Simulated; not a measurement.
Gas-phase electronic energies from the program, PBE0-D4/def2-TZVP geometries. CBS: MP2 limit from def2 TZ/QZ plus the TZ coupled-cluster correction, frozen cores. This one scheme is used for every species. DFT in def2-TZVPP. One conformer a species, not always the lowest.

Reaction (substitution at a C–C bond): `CCO[SiH2]Cl` + NH₃ → `NCO[SiH2]Cl` + CH₄

```csv
species,r2SCAN0 energy (Eh)
`CCO[SiH2]Cl`,-905.35108
NH₃,-56.54138
`NCO[SiH2]Cl`,-921.39326
CH₄,-40.49834
```

Problem. Work out ΔE.

Solution. ΔE = (-921.39326) + (-40.49834) − (-905.35108) − (-56.54138) = 0.00086 Eh = +2.3 kJ/mol. CCSD(T)/CBS gives +8.3 kJ/mol.

Largest T1 diagnostic among the species: 0.011.

In def2-TZVPP, CCSD(T) changes the Hartree–Fock value by +3.0 kJ/mol (the triples alone add −0.6 kJ/mol) and MP2 changes it by +4.0 kJ/mol. At CCSD(T), def2-SVP lies −12.8 kJ/mol from the extrapolated value and def2-TZVPP −2.6 kJ/mol.

Wall-clock times of runs on species here: CCSD(T)/def2-TZVPP single point (4 runs), 0.55 s to 6.1 min each. They ran on 2 to 4 threads of various AMD EPYC and Arm Neoverse processors (where recorded). Some shared hosts; development build.
